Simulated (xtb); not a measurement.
O$_{3}$W (SMILES [O]=[W](=[O])=[O]), singlet, at a GFN2-xTB geometry (such geometries of metal compounds can be far from the true shape), atoms displaced at random by about 0.06 Å a coordinate; GFN2-xTB (xtb).

A correct input:

xtb was given this input:
```
$ xtb mol.xyz --gfn 2 --chrg 0 --uhf 0 --opt --json

# file mol.xyz
4

W     -0.03065379    -0.04040137    -0.08009373
O      1.48383567    -0.29006901    -0.64415839
O     -0.48366341    -0.92203810     1.49722232
O     -1.18935218     1.15009499    -0.72188104
```

It converges to -14.58555 Eh.

Edit:
```diff
-$ xtb mol.xyz --gfn 2 --chrg 0 --uhf 0 --opt --json
+$ xtb mol.xyz --gfn 2 --chrg 0 --uhf 0 --opt --charge=0 --json
```

Q: Predict the outcome of the edited job.

A: An option is misspelt. The program ignores the option; the run is otherwise unchanged.

Edit:
```diff
-$ xtb mol.xyz --gfn 2 --chrg 0 --uhf 0 --opt --json
+$ xtb mol.xyz --gfn 3 --chrg 0 --uhf 0 --opt --json
```

Q: What does the program do after this edit?

A: --gfn 3 names no method. The program accepts it and gives the same energy as the correct input, -14.58555 Eh, so here the slip does no harm.

Edit:
```diff
-$ xtb mol.xyz --gfn 2 --chrg 0 --uhf 0 --opt --json
+$ xtb mol.xyz --gfn 2 --chrg 0 --uhf 0 --opt --cycles 2 --json
```

Q: Predict the outcome of the edited job.

A: --cycles 2 stops the optimiser early. The run doesn't converge: `*** FAILED TO CONVERGE GEOMETRY OPTIMIZATION IN 2 ITERATIONS ***`.
